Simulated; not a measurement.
```yaml
crystal:
  periodic: [false, false, false]
  atoms:
    - {symbol: Ca, position_ang: [3.284157, 0.113216, 0.273393]}
    - {symbol: Ca, position_ang: [-0.125219, 3.283706, 0.092839]}
    - {symbol: Ca, position_ang: [0.126274, -3.283386, -0.110324]}
    - {symbol: Ca, position_ang: [-3.286102, -0.113579, -0.254539]}
    - {symbol: Te, position_ang: [2.919717, -2.735334, 0.269739]}
    - {symbol: Te, position_ang: [-2.941137, 2.725061, 0.010312]}
    - {symbol: Te, position_ang: [-2.700960, -2.917598, -0.457725]}
    - {symbol: Te, position_ang: [2.723269, 2.927926, 0.176305]}
basis:
  gaussian: {orbitals: def2-TZVP, initial_orbitals: start.molden}
hamiltonian: {xc: {name: wB97X-V}}
scf: {omitted_lower_state_checks: [starts]}
output: {orbitals: {seedname: orbitals}}
```

The file start.molden holds the orbitals of an earlier run on this structure, at another level or in another basis.

```sh
$ dft run in.yaml --threads 4 --pin off --events-out ev --progress --plain --max-ram 4787MiB
```

Does this run fit into the memory that it is given?

No. It has 344 basis functions, and the program plans for 7 GiB where 5 GiB are given.

Time and hardware: the wB97X-V/def2-TZVP single point behind this (8 atoms in its input) lasted 9 s of wall time on 4 threads of Arm Neoverse V1. The host was shared, so the time is rough. The program was a development build.
